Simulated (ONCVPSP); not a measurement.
**Building the ONCV potential for berkelium (Bk) (PBE, scalar-relativistic).**

- Element: Bk
- Generator: ONCVPSP 4.0.1
- Type: optimised norm-conserving Vanderbilt (ONCV)
- Functional: PBE
- Relativity: scalar-relativistic
- Frozen core: [Xe] 4f14 5d10
- Valence charge: 19
- Reference configuration: 5f9 6s2 6p6 7s1.5 (charge +0.5)
- Partial waves: 6s+7s: rc 2.55 bohr, ncon 4, nbas 8, qcut 5.9 1/bohr, 2 projectors; 6p: rc 1.95 bohr, ncon 4, nbas 8, qcut 4.1 1/bohr, 2 projectors, debl 1.4 Ha; d scattering state at 0.13 Ha: rc 2.10 bohr, ncon 3, nbas 7, qcut 4.7 1/bohr, 2 projectors, debl 2.6 Ha; 5f: rc 1.15 bohr, ncon 4, nbas 8, qcut 9.4 1/bohr, 3 projectors, debl 2.1 Ha
- Local potential: polynomial inside 0.90 bohr (lpopt 5, dvloc0 1 Ha)
- Core correction: Teter function, fcfact 2.25, rcfact 1.75

In the d channel the program set the typed energies aside and used 0.050, 2.650 Ha.

All-electron outer shells of the reference configuration (PBE, scalar-relativistic, ld1.x):

| shell | level (eV) | outermost node (bohr) | outermost maximum (bohr) |
| --- | --- | --- | --- |
| 6s | -57.59 | 0.70 | 1.21 |
| 6p | -26.87 | 0.80 | 1.47 |
| 5f | -6.69 | 0.39 | 0.89 |
| 7s | -6.50 | 1.59 | 3.24 |

Calculated quality:

```json
{
 "Cutoffs needed": "186 Ha and 215 Ha (the cutoffs (Ha) at which the residual kinetic energy of the hardest occupied pseudo-wave falls to 1 and 0.1 mHa per electron)",
 "Ghost test": "ghosts flagged at negative energy: s at -444.6 eV, p at -189.2 eV; GHOST(+) flagged for d at 0.94 eV, s at 90.3 eV; a true bound ghost makes a file unfit for plane-wave use",
 "Largest excitation error": "-20 meV (all-electron minus pseudo) for 5f9 6s2 6p6 7s0, out of 4 test configurations",
 "rms error of d²Exc/dni dnj": "4.63 mHa without and 2.35 mHa with the model core"
}
```

Generation and tests took about 11 s on one core of a shared server CPU.
